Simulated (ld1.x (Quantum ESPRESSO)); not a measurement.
# Which change was made? (Am, TM semilocal)

```json
{"Element": "Am", "Generator": "ld1.x (Quantum ESPRESSO) 7.5", "Type": "norm-conserving Troullier–Martins (semilocal form)", "Functional": "PBE", "Relativity": "scalar-relativistic", "Frozen core": "[Xe] 4f14 5d10 6s2", "Valence charge": "15", "Reference configuration": "5f7 6p6 6d0.5 7s1.5 7p0", "Partial waves": "7s (bound): rc 3.10 bohr; 6p (bound): rc 2.45 bohr; 5f (bound): rc 1.25 bohr; 6d (bound): rc 3.75 bohr", "Local potential": "the d channel", "Core correction": "none"}
```

Cutoffs, loose and tight: the cutoffs (Ry, on a coarse ladder) from which the occupation-weighted sum of valence levels, in a spherical-Bessel basis at the reference potential, stays within 10 and 1 mRy of its value at 400 Ry. They do not see the model core or the augmentation charge, which bear on the density cutoff. Test errors are all-electron minus pseudo excitation energies from the reference, over the configurations 5f7 6p6 6d0 7s2 7p0; 5f7 6p6 6d0 7s1 7p0; 5f7 6p6 6d0 7s0 7p0; 5f7 6p6 6d0 7s1 7p1; 5f7 6p6 6d0 7s1.5 7p0; 5f6 6p6 6d0 7s0 7p0; 5f6 6p6 6d1 7s1 7p0; variants that change the core or the reference have their own tests. The largest error is taken over the tests solved by every variant that gives reliable tests at all, those not shown here included: 5f6 6p6 6d0 7s0 7p0; 5f6 6p6 6d1 7s1 7p0; 5f7 6p6 6d0 7s0 7p0; 5f7 6p6 6d0 7s1 7p0; 5f7 6p6 6d0 7s1.5 7p0; 5f7 6p6 6d0 7s2 7p0.

The base gives: outcome: generated; cutoff, loose: 140 Ry; cutoff, tight: 160 Ry; bound ghosts: none; largest test error (meV): +183.

On the changes marked as counting shells twice: ld1.x takes every shell without a wave as core, so the model core holds the marked electrons as well and exchange and correlation see them twice. This cancels in the reference configuration, but the file is broken for other ones, and its errors say nothing about a proper core correction.

**Question.** After one change the result is: outcome: generated, misses its reference levels by 3.99 eV; cutoff, loose: 200 Ry; cutoff, tight: 260 Ry; bound ghosts: s (extra level of the local part), p; largest test error (meV): -8965 over the solved tests; 3 of 7 tests not solved or not reliable. Which change was it?
A. all radii scaled by about 1.13 (s 3.50, p 2.76, d 4.22, f 1.40 bohr)
B. wave 7s (bound): rc 3.10 bohr becomes 7s (bound): rc 1.92 bohr
C. core [Xe] 4f14 5d10, valence charge 17; reference 5f7 6s2 6p6 6d0 7s1 7p0; waves now 6p (bound): rc 1.65 bohr; 6d (bound): rc 2.95 bohr; 5f (bound): rc 0.95 bohr; 6s (bound): rc 2.40 bohr; local potential the s channel; core correction a·sin(br)/r model core inside 0.65 bohr (7s counted twice)

**Answer.** C. The others give: all radii scaled by about 1.13 (s 3.50, p 2.76, d 4.22, f 1.40 bohr) → outcome: generated; cutoff, loose: 120 Ry; cutoff, tight: 140 Ry; bound ghosts: none; largest test error (meV): +239 | wave 7s (bound): rc 3.10 bohr becomes 7s (bound): rc 1.92 bohr → outcome: failed: the pseudo-atom did not reach self-consistency. In the semilocal form every listed channel keeps its own potential, so the choice of the local channel does not act on these tests. It acts once the file is put into the separable form.

Time and hardware: 4 timed runs behind this (1 unconverged or failed) lasted 2.2 to 7.9 s of wall time each, on one thread (processor not recorded).
